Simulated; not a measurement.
ClCrO2 (SMILES [O]=[Cr+](=[O])[Cl]), charge +1, singlet, at a GFN2-xTB geometry (such geometries of metal compounds can be far from the true shape) (the multiplicity is a formal guess).

The input:
Input:
```yaml
crystal:
  periodic: [false, false, false]
  atoms:
    - {symbol: Cr, position_ang: [0.30551309, -0.01734383, 0.39439997]}
    - {symbol: O, position_ang: [1.49897309, -0.68849015, -0.32476441]}
    - {symbol: O, position_ang: [-0.54284806, -0.99267836, 1.24350979]}
    - {symbol: Cl, position_ang: [-0.88125379, 0.81562353, -0.98915073]}
basis:
  gaussian:
    orbitals: cc-pVTZ
hamiltonian:
  xc: {name: SVWN5}
total_charge: 1
```

**Question.** What is the computed number of basis functions (SVWN5/cc-pVTZ)?

**Answer.** 162

**Question.** Give the total energy at the level SVWN5/cc-pVTZ.

**Answer.** -1650.2150 Eh
